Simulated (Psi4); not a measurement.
H6Al2O2, singlet, geometry from GFN2-xTB (such geometries of metal compounds can be far from the true shape); WB97X/STO-3G in Psi4.

The Psi4 input:
```
memory 2 GB

molecule {
0 1
Al    1.36847946    0.15965929    0.00308650
Al   -1.36847946   -0.15965929   -0.00308650
O    -0.14081808    1.20708910   -0.00529499
H    -0.25165723    2.15719961   -0.00946273
H     2.06409913    0.24681461    1.37200260
H     2.07156492    0.23568967   -1.36267493
O     0.14081808   -1.20708910    0.00529499
H     0.25165723   -2.15719961    0.00946273
H    -2.07156492   -0.23568967    1.36267493
H    -2.06409913   -0.24681461   -1.37200260
}

set {
  basis sto-3g
}

energy('wb97x')
print_variables()
```

What the program printed (banner, timings and long lists left out):

```
   => Loading Basis Set <=

    Name: STO-3G
    Role: ORBITAL
    Keyword: BASIS

         ---------------------------------------------------------
                                   SCF
               by Justin Turney, Rob Parrish, Andy Simmonett
                          and Daniel G. A. Smith
                              RKS Reference
         ---------------------------------------------------------

  ==> Geometry <==

    Molecular point group: ci
    Full point group: Ci

    Geometry (in Angstrom), charge = 0, multiplicity = 1:

       Center              X                  Y                   Z               Mass
    ------------   -----------------  -----------------  -----------------  -----------------
         AL           1.368479460000     0.159659290000     0.003086500000    26.981538530000
         AL          -1.368479460000    -0.159659290000    -0.003086500000    26.981538530000
         O           -0.140818080000     1.207089100000    -0.005294990000    15.994914619570
         H           -0.251657230000     2.157199610000    -0.009462730000     1.007825032230
         H            2.064099130000     0.246814610000     1.372002600000     1.007825032230
         H            2.071564920000     0.235689670000    -1.362674930000     1.007825032230
         O            0.140818080000    -1.207089100000     0.005294990000    15.994914619570
         H            0.251657230000    -2.157199610000     0.009462730000     1.007825032230
         H           -2.071564920000    -0.235689670000     1.362674930000     1.007825032230
         H           -2.064099130000    -0.246814610000    -1.372002600000     1.007825032230

  Running in ci symmetry.

  Rotational constants: A =      0.26221  B =      0.13227  C =      0.09542 [cm^-1]
  Rotational constants: A =   7860.76555  B =   3965.49472  C =   2860.72563 [MHz]
  Nuclear repulsion =  228.029195236286654

  Charge       = 0
  Multiplicity = 1
  Electrons    = 48
  Nalpha       = 24
  Nbeta        = 24

  ==> Algorithm <==

  SCF Algorithm Type is DF.
  DIIS enabled.
  MOM disabled.
  Fractional occupation disabled.
  Guess Type is SAD.
  Energy threshold   = 1.00e-06
  Density threshold  = 1.00e-06
  Integral threshold = 1.00e-12

  ==> Primary Basis <==

  Basis Set: STO-3G
    Blend: STO-3G
    Number of shells: 22
    Number of basis functions: 34
    Number of Cartesian functions: 34
    Spherical Harmonics?: true
    Max angular momentum: 1

  ==> DFT Potential <==

   => LibXC <=

    Version 7.1.2
    S. Lehtola, C. Steigemann, M. J. T. Oliveira, and M. A. L. Marques,  SoftwareX 7, 1–5 (2018) (10.1016/j.softx.2017.11.002)

   => Composite Functional: WB97X <=

    wB97X Hyb-GGA Exchange-Correlation Functional

    J.-D. Chai and M. Head-Gordon,  J. Chem. Phys. 128, 084106 (2008) (10.1063/1.2834918)

    Deriv               =              1
    GGA                 =           TRUE
    Meta                =          FALSE

    Exchange Hybrid     =           TRUE
    MP2 Hybrid          =          FALSE

   => Exchange-Correlation Functionals <=

    1.0000   wB97X range-separated functional

   => Exact (HF) Exchange <=

    0.8423            HF,LR [omega = 0.3000]
    0.1577               HF

   => LibXC Density Thresholds  <==

    XC_HYB_GGA_XC_WB97X:  1.00E-14

   => Molecular Quadrature <=

    Radial Scheme          =       TREUTLER
    Pruning Scheme         =           NONE
    Nuclear Scheme         =       TREUTLER

    Blocking Scheme        =         OCTREE
    BS radius alpha        =              1
    Pruning alpha          =              1
    Radial Points          =             75
    Spherical Points       =            302
    Total Points           =         212056
    Total Blocks           =           1652
    Max Points             =            256
    Max Functions          =             33
    Weights Tolerance      =       1.00E-15

   => Loading Basis Set <=

    Name: (STO-3G AUX)
    Role: JKFIT
    Keyword: DF_BASIS_SCF

  ==> Integral Setup <==

  SCF_SUBTYPE=INCORE selected. In-core MEM_DF algorithm will be used.
  Using in-core AOs.

  ==> MemDFJK: Density-Fitted J/K Matrices <==

    J tasked:                   Yes
    K tasked:                   Yes
    wK tasked:                  Yes
    Omega:                3.000E-01
    Algorithm:                 Core
    Schwarz Cutoff:           1E-12
    Mask sparsity (%):       2.4221
    Fitting Condition:        1E-10

   => Auxiliary Basis Set <=

  Basis Set: (STO-3G AUX)
    Blend: DEF2-UNIVERSAL-JKFIT
    Number of shells: 162
    Number of basis functions: 518
    Number of Cartesian functions: 616
    Spherical Harmonics?: true
    Max angular momentum: 4

  Minimum eigenvalue in the overlap matrix is 3.2759170954E-01.
  Reciprocal condition number of the overlap matrix is 1.6338232008E-01.
    Using symmetric orthogonalization.

  ==> Pre-Iterations <==

  SCF Guess: Superposition of Atomic Densities via on-the-fly atomic UHF (no occupation information).

   -------------------------
    Irrep   Nso     Nmo
   -------------------------
     Ag        17      17
     Au        17      17
   -------------------------
    Total      34      34
   -------------------------

  ==> Iterations <==

                           Total Energy        Delta E     RMS |[F,P]|

   @DF-RKS iter SAD:  -627.93881587799547   -6.27939e+02   0.00000e+00
   @DF-RKS iter   1:  -631.00964738669518   -3.07083e+00   1.43117e-02 ADIIS/DIIS
   @DF-RKS iter   2:  -631.08328805285510   -7.36407e-02   6.19451e-03 ADIIS/DIIS
   @DF-RKS iter   3:  -631.09492770072370   -1.16396e-02   8.16035e-04 ADIIS/DIIS
   @DF-RKS iter   4:  -631.09520769839196   -2.79998e-04   1.89235e-04 ADIIS/DIIS
   @DF-RKS iter   5:  -631.09522299403329   -1.52956e-05   1.72252e-05 DIIS
   @DF-RKS iter   6:  -631.09522323733052   -2.43297e-07   1.74183e-06 DIIS
   @DF-RKS iter   7:  -631.09522323969270   -2.36219e-09   1.58770e-07 DIIS
  Energy and wave function converged.

  ==> Post-Iterations <==

   Electrons on quadrature grid:
      Ntotal   =   47.9999573211 ; deviation = -4.268e-05

    Orbital Energies [Eh]
    ---------------------

    Doubly Occupied:

       1Au   -55.404896     1Ag   -55.404821     2Ag   -18.902239
       2Au   -18.901857     3Au    -4.036018     3Ag    -4.035181
       4Ag    -2.525131     4Au    -2.524976     5Au    -2.524837
       5Ag    -2.523281     6Ag    -2.519623     6Au    -2.518436
       7Ag    -1.057875     7Au    -1.035031     8Ag    -0.611750
       8Au    -0.495853     9Au    -0.481269     9Ag    -0.379408
      10Ag    -0.376660    10Au    -0.365844    11Au    -0.304157
      11Ag    -0.292928    12Ag    -0.289811    12Au    -0.245297

    Virtual:

      13Ag     0.345583    13Au     0.368730    14Au     0.460578
      14Ag     0.465468    15Ag     0.472395    15Au     0.531347
      16Au     0.589728    17Au     0.644625    16Ag     0.648361
      17Ag     0.674548

    Final Occupation by Irrep:
             Ag    Au
    DOCC [    12,   12 ]
    NA   [    12,   12 ]
    NB   [    12,   12 ]

  @DF-RKS Final Energy:  -631.09522323969270

   => Energetics <=

    Nuclear Repulsion Energy =            228.0291952362866539
    One-Electron Energy =               -1334.4711684600142689
    Two-Electron Energy =                 517.2908332133638396
    DFT Exchange-Correlation Energy =     -41.9440832293288040
    Empirical Dispersion Energy =           0.0000000000000000
    VV10 Nonlocal Energy =                  0.0000000000000000
    Total Energy =                       -631.0952232396927002

Computation Completed

Properties will be evaluated at   0.000000,   0.000000,   0.000000 [a0]

Properties computed using the SCF density matrix

 Multipole Moments:

 ------------------------------------------------------------------------------------
     Multipole            Electronic (a.u.)      Nuclear  (a.u.)        Total (a.u.)
 ------------------------------------------------------------------------------------

 L = 1.  Multiply by 2.5417464519 to convert [e a0] to [Debye]
 Dipole X            :          0.0000000            0.0000000            0.0000000
 Dipole Y            :          0.0000000           -0.0000000           -0.0000000
 Dipole Z            :          0.0000000            0.0000000            0.0000000
 Magnitude           :                                                    0.0000000

 ------------------------------------------------------------------------------------

  Variable Map:
  ----------------------------------------------------------------------------
  "CURRENT ENERGY"              =>    -631.095223239693
  "CURRENT REFERENCE ENERGY"    =>    -631.095223239693
  "DD SOLVATION ENERGY"         =>       0.000000000000
  "DFT FUNCTIONAL TOTAL ENERGY" =>    -631.095223239693
  "DFT TOTAL ENERGY"            =>    -631.095223239693
  "DFT VV10 ENERGY"             =>       0.000000000000
  "DFT XC ENERGY"               =>     -41.944083229329
  "GRID ELECTRONS ALPHA"        =>      23.999978660572
  "GRID ELECTRONS BETA"         =>      23.999978660572
  "GRID ELECTRONS TOTAL"        =>      47.999957321143
  "NUCLEAR REPULSION ENERGY"    =>     228.029195236287
  "ONE-ELECTRON ENERGY"         =>   -1334.471168460014
  "PCM POLARIZATION ENERGY"     =>       0.000000000000
  "PE ENERGY"                   =>       0.000000000000
  "SCF ITERATION ENERGY"        =>    -631.095223239693
  "SCF ITERATIONS"              =>       7.000000000000
  "SCF TOTAL ENERGY"            =>    -631.095223239693
  "TWO-ELECTRON ENERGY"         =>     517.290833213364
  "XC GRID RADIAL POINTS"       =>      75.000000000000
  "XC GRID SPHERICAL POINTS"    =>     302.000000000000
  "XC GRID TOTAL POINTS"        =>  212056.000000000000

  Array Variable Map:
  ----------------------------------------------------------------------------
  "CURRENT DIPOLE"              =>       0.000000000000 ... 0.000000000000 1 by 3
  "SCF DIPOLE"                  =>       0.000000000000 ... 0.000000000000 1 by 3
  "SCF TOTAL ENERGIES"          =>    -627.938815877995 ... -631.095223239693 1 by 8
```
